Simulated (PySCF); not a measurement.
The PySCF input:
```python
from pyscf import gto, scf, dft

mol = gto.M(
    atom='''
Ge    0.01682949    0.00687689    1.03311619
Br    1.00009172   -1.51961211   -0.47860423
Br   -1.01547868    1.51332467   -0.46595914
''',
    basis='sto-3g',
    verbose=4,
)

mf = dft.RKS(mol)
mf.xc = 'tpss'
mf.kernel()
```

Q: Predict the nuclear repulsion energy from TPSS/STO-3G (PySCF).

A: 679.7088 Eh

Q: What dipole moment does TPSS/STO-3G give?

A: 1.01 D

Q: What Mulliken (on the basis functions themselves) charges in atom order does TPSS/STO-3G give?

A: Ge1 0.29, Br2 -0.14, Br3 -0.14

Q: Predict the total energy from TPSS/STO-3G.

A: -7144.9162 Eh
